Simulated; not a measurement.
Two isomers of C9H12: A = `Cc1cc(C)cc(C)c1`, B = `Cc1ccc(C)c(C)c1`.

Computed with an electronic-structure code on PBE0-D4/def2-TZVP structures; ΔE is electronic, products minus reactants. CBS: MP2 limit from def2 TZ/QZ plus the TZ coupled-cluster correction, frozen cores. DFT in def2-TZVPP. B3LYP here is the variant with VWN-RPA as its local correlation; programs differ in this.

A:

Z-matrix (Å, degrees):
```
C
C 1 1.499
H 1 1.092 2 111.4
H 1 1.095 2 110.9 3 119.5
H 1 1.092 2 111.4 3 -121.0
C 2 1.390 1 120.7 3 -30.9
C 2 1.390 1 120.7 3 150.7
C 6 1.390 2 121.5 1 -178.1
H 6 1.086 2 119.3 1 1.6
C 7 1.390 2 121.5 1 178.1
H 7 1.086 2 119.3 1 -1.6
C 8 1.499 6 120.7 2 -178.7
C 8 1.390 6 118.5 2 0.1
C 10 1.499 7 120.7 2 178.7
H 12 1.095 8 110.9 6 90.4
H 12 1.092 8 111.4 6 -29.2
H 12 1.092 8 111.4 6 -150.1
H 13 1.087 8 119.3 6 179.5
H 14 1.092 10 111.4 7 151.7
H 14 1.092 10 111.4 7 30.7
H 14 1.095 10 110.9 7 -88.8
```

B:

```xyz
21

C     1.745   -0.174   -2.651
C     1.063    0.054   -1.336
C     1.508    1.022   -0.448
C     0.849    1.231    0.754
C    -0.267    0.487    1.110
C    -0.961    0.729    2.415
C    -0.726   -0.497    0.224
C    -1.923   -1.330    0.564
C    -0.055   -0.693   -0.975
H     2.729    0.297   -2.673
H     1.874   -1.240   -2.853
H     1.159    0.242   -3.476
H     2.380    1.619   -0.695
H     1.214    1.992    1.437
H    -2.007    1.015    2.268
H    -0.472    1.526    2.976
H    -0.967   -0.169    3.041
H    -1.770   -1.892    1.490
H    -2.142   -2.044   -0.231
H    -2.812   -0.711    0.715
H    -0.417   -1.461   -1.655
```

**Question.** Which is lower in electronic energy at CCSD(T)/CBS, and by how much? (Estimate.)

**Answer.** The program gave: B, by 1.1 kJ/mol. So small a gap doesn't settle the order.

**Question.** Give E(B) − E(A) in kJ/mol with B3LYP, B3LYP-D4, B2PLYP, CCSD/def2-TZVPP, LDA (SPW92), CCSD(T)/def2-SVP, BLYP-D4. (Estimate.)

**Answer.** The program gave: B3LYP 2.1, B3LYP-D4 -0.2, B2PLYP 0.7, CCSD/def2-TZVPP 0.2, LDA (SPW92) -2.6, CCSD(T)/def2-SVP 0.1, BLYP-D4 -0.4. The order is the other way round with B3LYP, B2PLYP.

Largest T1 diagnostic: 0.010.

In def2-TZVPP, CCSD(T) changes the Hartree–Fock value by −4.4 kJ/mol (the triples alone add −0.5 kJ/mol) and MP2 changes it by −5.9 kJ/mol. Leaving LDA and LC-ωPBE aside and taking each functional with its dispersion term where it has one, the values, not all of them listed here, spread over 1.9 kJ/mol, from revPBE-D4 to B2PLYP. LDA lies −3.5 kJ/mol from PBE without D4.

Wall-clock times of runs on species here (21 atoms): LC-wPBE/def2-TZVPP single point (2 runs), 2.7 to 3.6 s each; revPBE-D4/def2-TZVPP single point (2 runs), 3.2 to 3.8 s each; BLYP-D4/def2-TZVPP single point (2 runs), 2.7 to 4.2 s each; CCSD(T)/def2-SVP single point (2 runs), 2.3 to 5.5 s each; PBE-D4/def2-TZVPP single point (2 runs), 4 s each; CCSD(T)/def2-TZVPP single point (2 runs), 34 to 36 s each. They ran on one NVIDIA H100 GPU, with 2 threads of AMD EPYC 7R13. The hosts and some GPUs were shared, and the program was a development build.
